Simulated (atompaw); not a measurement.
# Pseudopotential generation for tin (Sn): PAW (atompaw), PBE, scalar-relativistic.

The input file (atompaw 4.2.0.5):

```
Sn 50
GGA-PBE scalarrelativistic loggrid 1500 logderivrange -4 5 226
5 5 4 0 0 0
5 1 2
0 0 0
c
c
c
c
v
c
c
c
v
c
v
2
2.45 2.35 1.90 1.60
y
-0.4
n
y
1.2
n
y
1.4
n
bloechl besselshape
3 0 troulliermartins
PWSCFOUT
UPFDX 0.0125d0 UPFXMIN -7.d0 UPFZMESH 50.d0
END
```

Command:

```bash
atompaw < Sn.input > Sn.log
```

Resulting log (summary file):

```
[... start of the log left out ...]
   Valence                  :     -441.77615014159068

 PAW parameters:
       lmax =            2
         rc =    2.4661449116328198
        irc =         1100
   rc_shape =    2.3611806159252438
    rc_vloc =    1.9162813758640209
    rc_core =    1.6102737077174183
   Vloc: Norm-conserving Troullier-Martins with l= 3;e=   0.0000E+00
   Projector type: Bloechl + Gram-Schmidt ortho.
   Bessel compensation charge shape zeroed at   2.3612E+00

 Number of basis functions     6
 No.   n  nodes  l      Energy         Cp coeff         Occ
  1    5    4    0   -0.7753563E+00 -0.2030602E+02  0.2000000E+01
  2  999    5    0   -0.4000000E+00 -0.7619960E+01  0.0000000E+00
  3    5    3    1   -0.2715281E+00 -0.1541786E+02  0.2000000E+01
  4  999    4    1    0.1200000E+01 -0.2818046E+01  0.0000000E+00
  5    4    1    2   -0.1899132E+01 -0.8294823E+00  0.1000000E+02
  6  999    2    2    0.1400000E+01  0.5138916E+00  0.0000000E+00

 Eigenvalues of overlap operator (in the basis of projectors):
    1       -6.10231719E-04
    2        3.22052808E-02
    3        4.04007514E-01
    4        6.41115494E-01
    5        9.85784961E-01
    6        3.41541694E+00

The overlap operator has at least one negative eigenvalue!
It might be not positive definite...
Program is stopping.
This probably means that your projectors are too similar
or that your PAW basis is incomplete.
Advice: try to change your input parameters (f.i. : reference energies).
```

The run stopped because the overlap operator built from these waves and projectors is not positive definite.

The run took about 2.7 s on one core of a shared server CPU.
